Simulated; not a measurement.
The numbers below are computed, except where a source is named.
La, configuration [Xe] 5d0.5 6s2 6p0.5 (fractional occupations, a model configuration).

Code: a radial shooting solver on a logarithmic mesh with Libxc functionals. Model: Dirac Kohn-Sham, SOGGA, spin-unpolarised, spherical densities, point nucleus; open shells fill j = l - 1/2 first.

Energy parts (eV):
| part | energy |
|---|---|
| total | -231127.08 |
| kinetic | 247353.21 |
| electron-nucleus | -562366.19 |
| Hartree | 89330.09 |
| exchange-correlation | -5444.17 |

Orbitals (lengths in bohr, moments of r in powers of bohr):
| orbital | occ. | eigenvalue (eV) | <1/r> | <r^2> | <r> | small-component weight |
|---|---|---|---|---|---|---|
| 1s1/2 | 2 | -38702.95 | 62.00 | 0.0008542 | 0.02507 | 4.44e-02 |
| 2s1/2 | 2 | -6160.008 | 14.59 | 0.01357 | 0.1070 | 9.61e-03 |
| 2p1/2 | 2 | -5810.158 | 14.57 | 0.009964 | 0.08993 | 9.65e-03 |
| 2p3/2 | 4 | -5397.315 | 13.25 | 0.01123 | 0.09603 | 9.09e-03 |
| 3s1/2 | 2 | -1318.434 | 5.251 | 0.09293 | 0.2850 | 2.92e-03 |
| 3p1/2 | 2 | -1170.916 | 5.164 | 0.08776 | 0.2748 | 2.87e-03 |
| 3p3/2 | 4 | -1090.464 | 4.835 | 0.09540 | 0.2868 | 2.71e-03 |
| 3d3/2 | 4 | -831.8905 | 4.699 | 0.07850 | 0.2578 | 2.59e-03 |
| 3d5/2 | 6 | -814.6734 | 4.615 | 0.08067 | 0.2616 | 2.55e-03 |
| 4s1/2 | 2 | -267.1959 | 2.172 | 0.4833 | 0.6544 | 8.96e-04 |
| 4p1/2 | 2 | -212.9242 | 2.068 | 0.5179 | 0.6748 | 8.31e-04 |
| 4p3/2 | 4 | -195.7713 | 1.960 | 0.5601 | 0.7018 | 7.82e-04 |
| 4d3/2 | 4 | -106.7834 | 1.741 | 0.6742 | 0.7623 | 6.40e-04 |
| 4d5/2 | 6 | -103.8067 | 1.715 | 0.6913 | 0.7720 | 6.27e-04 |
| 5s1/2 | 2 | -40.2130 | 0.8559 | 2.709 | 1.554 | 2.01e-04 |
| 5p1/2 | 2 | -25.4054 | 0.7568 | 3.428 | 1.741 | 1.61e-04 |
| 5p3/2 | 4 | -22.8541 | 0.7191 | 3.748 | 1.819 | 1.48e-04 |
| 6s1/2 | 2 | -4.1995 | 0.2932 | 20.77 | 4.293 | 2.69e-05 |
| 5d3/2 | 0.5 | -4.0692 | 0.4635 | 9.626 | 2.840 | 6.42e-05 |
| 5d5/2 | 0 | -3.8631 | 0.4539 | 10.04 | 2.899 | 6.17e-05 |
| 6p1/2 | 0.5 | -1.8280 | 0.2282 | 34.12 | 5.472 | 1.60e-05 |
| 6p3/2 | 0 | -1.6280 | 0.2179 | 37.37 | 5.725 | 1.48e-05 |

The highest occupied level is 6p1/2 at -1.828 eV. The configuration is held as typed, so some empty levels lie below it. Summed over all electrons, <r^2> = 103.4 bohr^2, which gives a Langevin (diamagnetic) susceptibility term of -81.9 x 10^-6 cm^3/mol.

The run behind this took 0.17 s (wall time) on one thread (processor not recorded).
